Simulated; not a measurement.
Nudged elastic band run: CH6BFGe

Input:

```yaml
crystal:
  periodic: [false, false, false]
  atoms:
    - { symbol: B, position_ang: [-0.867561, 1.590758, -0.593178] }
    - { symbol: Ge, position_ang: [0.035079, -0.246544, -0.65723] }
    - { symbol: C, position_ang: [0.688072, -0.881819, 1.068102] }
    - { symbol: F, position_ang: [-1.130451, -1.459094, -1.176457] }
    - { symbol: H, position_ang: [-2.036761, 1.734918, -0.84818] }
    - { symbol: H, position_ang: [-0.218638, 2.560336, -0.279567] }
    - { symbol: H, position_ang: [1.164035, -0.318836, -1.709846] }
    - { symbol: H, position_ang: [1.059591, -1.911203, 0.957253] }
    - { symbol: H, position_ang: [-0.119275, -0.876686, 1.814624] }
    - { symbol: H, position_ang: [1.509109, -0.24293, 1.427479] }
basis:
  gaussian: { orbitals: def2-SVP }
hamiltonian:
  xc: r2scan
neb:
  order_check: false
  images: 9
  f_tol: 0.05
  max_iterations: 60
  final_atoms:
    - { symbol: B, position_ang: [-0.71966324, 1.64426687, -0.64161119] }
    - { symbol: Ge, position_ang: [-0.06844887, -0.29698092, -0.63365763] }
    - { symbol: C, position_ang: [0.68541286, -0.88235118, 1.06821156] }
    - { symbol: F, position_ang: [-1.42612624, -1.37907765, -0.92458421] }
    - { symbol: H, position_ang: [-1.88160601, 1.92666917, -0.79084722] }
    - { symbol: H, position_ang: [0.07786761, 2.53690642, -0.48051827] }
    - { symbol: H, position_ang: [0.92096277, -0.59731042, -1.78152003] }
    - { symbol: H, position_ang: [1.59651975, -0.31110115, 1.30246249] }
    - { symbol: H, position_ang: [0.94004828, -1.95044717, 1.00402996] }
    - { symbol: H, position_ang: [-0.04176692, -0.74167396, 1.88103454] }
  initial_path:
    images:
      - { positions_ang: [[-0.867561, 1.590758, -0.593178], [0.035079, -0.246544, -0.65723], [0.688072, -0.881819, 1.068102], [-1.130451, -1.459094, -1.176457], [-2.036761, 1.734918, -0.84818], [-0.218638, 2.560336, -0.279567], [1.164035, -0.318836, -1.709846], [1.059591, -1.911203, 0.957253], [-0.119275, -0.876686, 1.814624], [1.509109, -0.24293, 1.427479]] }
      - { positions_ang: [[-0.8196453, 1.57847478, -0.59647505], [-0.01616855, -0.27496096, -0.65065101], [0.69486996, -0.86974951, 1.05253062], [-1.2289294, -1.43310858, -1.08244481], [-1.88270995, 1.79609818, -0.98720609], [-0.24299758, 2.50316672, -0.16667049], [1.06941627, -0.39765303, -1.73914085], [1.2123115, -1.65663576, 0.9399183], [0.00853318, -1.07571383, 1.72192448], [1.28851989, -0.221018, 1.51121489]] }
      - { positions_ang: [[-0.77172961, 1.56619156, -0.59977209], [-0.06741611, -0.30337792, -0.64407202], [0.70166792, -0.85768002, 1.03695925], [-1.32740781, -1.40712316, -0.98843263], [-1.7286589, 1.85727835, -1.12623217], [-0.26735716, 2.44599745, -0.05377398], [0.97479753, -0.47647006, -1.7684357], [1.36503199, -1.40206853, 0.92258361], [0.13634135, -1.27474167, 1.62922496], [1.06793079, -0.199106, 1.59495077]] }
      - { positions_ang: [[-0.72381391, 1.55390834, -0.60306914], [-0.11866366, -0.33179487, -0.63749302], [0.70846588, -0.84561053, 1.02138787], [-1.42588621, -1.38113773, -0.89442044], [-1.57460785, 1.91845853, -1.26525826], [-0.29171673, 2.38882817, 0.05912254], [0.8801788, -0.55528709, -1.79773055], [1.51775249, -1.14750129, 0.90524891], [0.26414953, -1.4737695, 1.53652544], [0.84734168, -0.177194, 1.67868666]] }
      - { positions_ang: [[-0.67589821, 1.54162511, -0.60636618], [-0.16991122, -0.36021183, -0.63091403], [0.71526384, -0.83354105, 1.00581649], [-1.52436462, -1.35515231, -0.80040826], [-1.42055681, 1.9796387, -1.40428435], [-0.31607631, 2.33165889, 0.17201905], [0.78556006, -0.63410412, -1.8270254], [1.67047299, -0.89293405, 0.88791422], [0.3919577, -1.67279734, 1.44382592], [0.62675257, -0.15528201, 1.76242255]] }
      - { positions_ang: [[-0.62798252, 1.52934189, -0.60966323], [-0.22115877, -0.38862879, -0.62433504], [0.7220618, -0.82147156, 0.99024512], [-1.62284302, -1.32916689, -0.70639607], [-1.26650576, 2.04081888, -1.54331043], [-0.34043589, 2.27448961, 0.28491556], [0.69094133, -0.71292116, -1.85632025], [1.82319348, -0.63836681, 0.87057952], [0.51976588, -1.87182517, 1.3511264], [0.40616346, -0.13337001, 1.84615843]] }
      - { positions_ang: [[-0.64631866, 1.55232689, -0.61605282], [-0.19061679, -0.37029922, -0.62619956], [0.71473202, -0.83364748, 1.00583841], [-1.58349967, -1.33914904, -0.7500337], [-1.38952581, 2.01798894, -1.39281779], [-0.25677519, 2.32697298, 0.13182879], [0.73694562, -0.68979901, -1.8413602], [1.77785874, -0.57291368, 0.95695611], [0.60382236, -1.88754957, 1.28170711], [0.31657739, -0.2550308, 1.85313365]] }
      - { positions_ang: [[-0.66465481, 1.57531188, -0.62244242], [-0.16007481, -0.35196964, -0.62806408], [0.70740223, -0.84582341, 1.0214317], [-1.54415631, -1.3491312, -0.79367133], [-1.51254586, 1.99515899, -1.24232515], [-0.17311449, 2.37945634, -0.02125797], [0.7829499, -0.66667686, -1.82640016], [1.73252399, -0.50746055, 1.04333271], [0.68787884, -1.90327397, 1.21228782], [0.22699131, -0.37669159, 1.86010888]] }
      - { positions_ang: [[-0.68299095, 1.59829688, -0.62883201], [-0.12953283, -0.33364007, -0.62992859], [0.70007244, -0.85799933, 1.03702499], [-1.50481295, -1.35911335, -0.83730896], [-1.63556591, 1.97232905, -1.09183251], [-0.08945379, 2.4319397, -0.17434474], [0.82895419, -0.64355471, -1.81144011], [1.68718924, -0.44200742, 1.1297093], [0.77193532, -1.91899837, 1.14286854], [0.13740524, -0.49835238, 1.8670841]] }
      - { positions_ang: [[-0.7013271, 1.62128187, -0.6352216], [-0.09899085, -0.31531049, -0.63179311], [0.69274265, -0.87017526, 1.05261828], [-1.4654696, -1.3690955, -0.88094658], [-1.75858596, 1.94949911, -0.94133987], [-0.00579309, 2.48442306, -0.3274315], [0.87495848, -0.62043257, -1.79648007], [1.6418545, -0.37655429, 1.21608589], [0.8559918, -1.93472277, 1.07344925], [0.04781916, -0.62001317, 1.87405932]] }
      - { positions_ang: [[-0.71966324, 1.64426687, -0.64161119], [-0.06844887, -0.29698092, -0.63365763], [0.68541286, -0.88235118, 1.06821156], [-1.42612624, -1.37907765, -0.92458421], [-1.88160601, 1.92666917, -0.79084722], [0.07786761, 2.53690642, -0.48051827], [0.92096277, -0.59731042, -1.78152003], [1.59651975, -0.31110115, 1.30246249], [0.94004828, -1.95044717, 1.00402996], [-0.04176692, -0.74167396, 1.88103454]] }
```

Run as:

```bash
$ dft run input.yaml --threads 2 --pin off --max-ram 3072MiB --backend cpu --events-out ev --progress --plain --runs-dir out
```

Output, in part (warnings, iteration lines, the closing report on the highest movable image, with atoms numbered from 0):

```
NEB end point (image 0): max|allowed force component| = 7.098e-3 eV/Å (the criterion of neb.relax_end_points is 1.000e-2)
NEB end point (image 10): max|allowed force component| = 3.474e-3 eV/Å (the criterion of neb.relax_end_points is 1.000e-2)
NEB iter   1: max|band force component| = 1.336e1 eV/Å  barrier→ = 3.3002 eV  barrier← = 3.3001 eV  Δτ_max = 0.1992 Å  (290 SCF iters)
NEB iter   2: max|band force component| = 1.770e0 eV/Å  barrier→ = 0.2564 eV  barrier← = 0.2564 eV  Δτ_max = 0.1972 Å  (278 SCF iters)
NEB iter   3: max|band force component| = 1.085e0 eV/Å  barrier→ = 0.2006 eV  barrier← = 0.2006 eV  Δτ_max = 0.1712 Å  (268 SCF iters)
NEB iter   4: max|band force component| = 7.340e-1 eV/Å  barrier→ = 0.1011 eV  barrier← = 0.1010 eV  Δτ_max = 0.0602 Å  (261 SCF iters)
NEB iter   5: max|band force component| = 1.957e-1 eV/Å  barrier→ = 0.0764 eV  barrier← = 0.0764 eV  CI = image 5  Δτ_max = 0.1185 Å  (272 SCF iters)
NEB iter   6: max|band force component| = 9.297e-2 eV/Å  barrier→ = 0.0761 eV  barrier← = 0.0760 eV  CI = image 5  Δτ_max = 0.0938 Å  (256 SCF iters)
NEB iter   7: max|band force component| = 9.603e-2 eV/Å  barrier→ = 0.0687 eV  barrier← = 0.0687 eV  CI = image 5  Δτ_max = 0.0470 Å  (255 SCF iters)
NEB iter   8: max|band force component| = 7.158e-2 eV/Å  barrier→ = 0.0644 eV  barrier← = 0.0644 eV  CI = image 5  Δτ_max = 0.0469 Å  (260 SCF iters)
NEB iter   9: max|band force component| = 5.476e-2 eV/Å  barrier→ = 0.0602 eV  barrier← = 0.0602 eV  CI = image 5  Δτ_max = 0.0470 Å  (258 SCF iters)
NEB iter  10: max|band force component| = 7.821e-2 eV/Å  barrier→ = 0.0560 eV  barrier← = 0.0560 eV  CI = image 5  Δτ_max = 0.0235 Å  (260 SCF iters)
NEB iter  11: max|band force component| = 1.931e-1 eV/Å  barrier→ = 0.0542 eV  barrier← = 0.0541 eV  CI = image 5  Δτ_max = 0.0118 Å  (265 SCF iters)
NEB iter  12: max|band force component| = 6.600e-2 eV/Å  barrier→ = 0.0530 eV  barrier← = 0.0530 eV  CI = image 5  Δτ_max = 0.0117 Å  (270 SCF iters)
NEB iter  13: max|band force component| = 4.119e-2 eV/Å  barrier→ = 0.0520 eV  barrier← = 0.0520 eV  CI = image 5  Δτ_max = 0.0235 Å  (233 SCF iters)
NEB iter  14: max|band force component| = 7.123e-2 eV/Å  barrier→ = 0.0500 eV  barrier← = 0.0500 eV  CI = image 5  Δτ_max = 0.0470 Å  (29 SCF iters)
NEB iter  15: max|band force component| = 6.030e-2 eV/Å  barrier→ = 0.0463 eV  barrier← = 0.0463 eV  CI = image 5  Δτ_max = 0.0469 Å  (250 SCF iters)
NEB iter  16: max|band force component| = 2.911e-2 eV/Å  barrier→ = 0.0431 eV  barrier← = 0.0431 eV  CI = image 5  Δτ_max = 0.0939 Å  (244 SCF iters)
NEB iter  17: max|band force component| = 1.571e-1 eV/Å  barrier→ = 0.0374 eV  barrier← = 0.0373 eV  CI = image 5  Δτ_max = 0.1874 Å  (28 SCF iters)
NEB iter  18: max|band force component| = 3.550e-1 eV/Å  barrier→ = 0.0344 eV  barrier← = 0.0344 eV  CI = image 4  Δτ_max = 0.1897 Å  (252 SCF iters)
NEB iter  19: max|band force component| = 6.323e-1 eV/Å  barrier→ = 0.0719 eV  barrier← = 0.0719 eV  CI = image 8  Δτ_max = 0.0942 Å  (243 SCF iters)
NEB iter  20: max|band force component| = 6.551e-1 eV/Å  barrier→ = 0.0464 eV  barrier← = 0.0464 eV  CI = image 6  Δτ_max = 0.0472 Å  (264 SCF iters)
NEB iter  21: max|band force component| = 2.808e-1 eV/Å  barrier→ = 0.0351 eV  barrier← = 0.0351 eV  CI = image 4  Δτ_max = 0.0471 Å  (256 SCF iters)
NEB iter  22: max|band force component| = 2.518e-1 eV/Å  barrier→ = 0.0337 eV  barrier← = 0.0337 eV  CI = image 4  Δτ_max = 0.0469 Å  (263 SCF iters)
NEB iter  23: max|band force component| = 1.827e-1 eV/Å  barrier→ = 0.0335 eV  barrier← = 0.0335 eV  CI = image 4  Δτ_max = 0.0236 Å  (248 SCF iters)
NEB iter  24: max|band force component| = 2.862e-2 eV/Å  barrier→ = 0.0334 eV  barrier← = 0.0334 eV  CI = image 4  Δτ_max = 0.0000 Å  (483 SCF iters)
Total energy: -61033.07231178 eV, -2242.9240377555 hartree
Atom 0 at    -0.769465     1.625021    -0.637974 Å, force     0.000636     0.005810     0.005167 eV/Å
Atom 1 at    -0.019456    -0.279601    -0.649735 Å, force     0.002931     0.002663     0.000463 eV/Å
Atom 2 at     0.689173    -0.868895     1.079145 Å, force     0.000476     0.000062    -0.001177 eV/Å
Atom 3 at    -1.311198    -1.421545    -1.009362 Å, force    -0.002458    -0.002169    -0.000461 eV/Å
Atom 4 at    -1.942461     1.855593    -0.789337 Å, force    -0.002197    -0.003277    -0.002383 eV/Å
Atom 5 at    -0.016469     2.550863    -0.450320 Å, force     0.000803    -0.000814    -0.002163 eV/Å
Atom 6 at     1.013883    -0.510576    -1.773676 Å, force     0.000012    -0.000870     0.000790 eV/Å
Atom 7 at     1.716078    -1.246839     0.974782 Å, force    -0.000222    -0.000934     0.000584 eV/Å
Atom 8 at     0.043792    -1.688794     1.429116 Å, force    -0.000301    -0.000134    -0.000412 eV/Å
Atom 9 at     0.679323    -0.066327     1.830362 Å, force     0.000321    -0.000338    -0.000408 eV/Å
Dipole moment:     0.321271     0.307050     0.235077 e Å
```

The run converged. The band force fell under the threshold earlier too, but the program's further tests of the path sent the band on. A vibrational analysis at the climbing image gives one clearly imaginary mode, 114i cm⁻¹: a first-order saddle point.

Final band (atoms are numbered from 1 in the order of the input):

| image | path coordinate (Å) | energy (eV) | dihedral F4–Ge2–C3–H10 (°) |
| --- | --- | --- | --- |
| 0 | 0.00 | 0.000 | 174 |
| 1 | 0.43 | 0.005 | -171 |
| 2 | 0.86 | 0.016 | -156 |
| 3 | 1.29 | 0.028 | -140 |
| 4 | 1.72 | 0.033 | -125 |
| 5 | 2.02 | 0.031 | -114 |
| 6 | 2.32 | 0.025 | -104 |
| 7 | 2.61 | 0.016 | -94 |
| 8 | 2.91 | 0.008 | -84 |
| 9 | 3.20 | 0.002 | -74 |
| 10 | 3.50 | 0.000 | -64 |

Run time: 5.1 min on 2 threads of Intel(R) Xeon(R) 6975P-C (Granite Rapids), with other jobs on the host, peak memory 0.18 GiB.
